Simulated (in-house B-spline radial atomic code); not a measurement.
Ionisation energies along the 77-electron series, configuration [Xe] 4f14 5d9, as differences of self-consistent energies. Dirac energy differences include first-order Breit, QED and recoil terms. NIST's values go from ground level to ground level; the uncertainty of those that are theory runs from under 0.1 % in few-electron ions to several per cent in heavy many-electron ones. Computed with an all-electron radial atomic-structure program (B-spline basis): Dirac-Hartree-Fock, average of the configuration, finite nuclei.

For ions that NIST doesn't list, the configuration is carried over from the isoelectronic series.

```json
{"ion": "Ds33+", "configuration after": "[Xe] 4f14 5d8", "ionisation energy (eV)": "1140.4", "IE/(q+1)² (eV)": "0.98652", "Breit and QED recoil part (eV)": "-0.75667", "tabulated value (eV)": "1125", "tabulated kind": "tabulated theory", "computed minus tabulated (eV)": "15.4"}
{"ion": "Rg34+", "configuration after": "[Xe] 4f14 5d8", "ionisation energy (eV)": "1195.3", "IE/(q+1)² (eV)": "0.97572", "Breit and QED recoil part (eV)": "-0.81001", "tabulated value (eV)": "-", "tabulated kind": "-", "computed minus tabulated (eV)": "-"}
{"ion": "Cn35+", "configuration after": "[Xe] 4f14 5d8", "ionisation energy (eV)": "1251.3", "IE/(q+1)² (eV)": "0.96548", "Breit and QED recoil part (eV)": "-0.86552", "tabulated value (eV)": "-", "tabulated kind": "-", "computed minus tabulated (eV)": "-"}
{"ion": "Fl37+", "configuration after": "[Xe] 4f14 5d8", "ionisation energy (eV)": "1366.7", "IE/(q+1)² (eV)": "0.9465", "Breit and QED recoil part (eV)": "-0.98319", "tabulated value (eV)": "-", "tabulated kind": "-", "computed minus tabulated (eV)": "-"}
{"ion": "Mc38+", "configuration after": "[Xe] 4f14 5d8", "ionisation energy (eV)": "1426.2", "IE/(q+1)² (eV)": "0.93769", "Breit and QED recoil part (eV)": "-1.0454", "tabulated value (eV)": "-", "tabulated kind": "-", "computed minus tabulated (eV)": "-"}
{"ion": "Lv39+", "configuration after": "[Xe] 4f14 5d8", "ionisation energy (eV)": "1486.9", "IE/(q+1)² (eV)": "0.92929", "Breit and QED recoil part (eV)": "-1.1099", "tabulated value (eV)": "-", "tabulated kind": "-", "computed minus tabulated (eV)": "-"}
{"ion": "Ts40+", "configuration after": "[Xe] 4f14 5d8", "ionisation energy (eV)": "1548.7", "IE/(q+1)² (eV)": "0.92128", "Breit and QED recoil part (eV)": "-1.1768", "tabulated value (eV)": "-", "tabulated kind": "-", "computed minus tabulated (eV)": "-"}
{"ion": "Og41+", "configuration after": "[Xe] 4f14 5d8", "ionisation energy (eV)": "1611.6", "IE/(q+1)² (eV)": "0.91362", "Breit and QED recoil part (eV)": "-1.2461", "tabulated value (eV)": "-", "tabulated kind": "-", "computed minus tabulated (eV)": "-"}
```

Where a p, d or f electron is removed, the computed value is a mean over both j, so it misses the tabulated one by a part of the spin-orbit splitting; averaging over terms and missing correlation add to the gap, relatively most at low charge.

Run times: 16 timed runs behind this needed 0.73 to 1.7 s of wall time each (median 1.1 s), on one thread (processor not recorded).
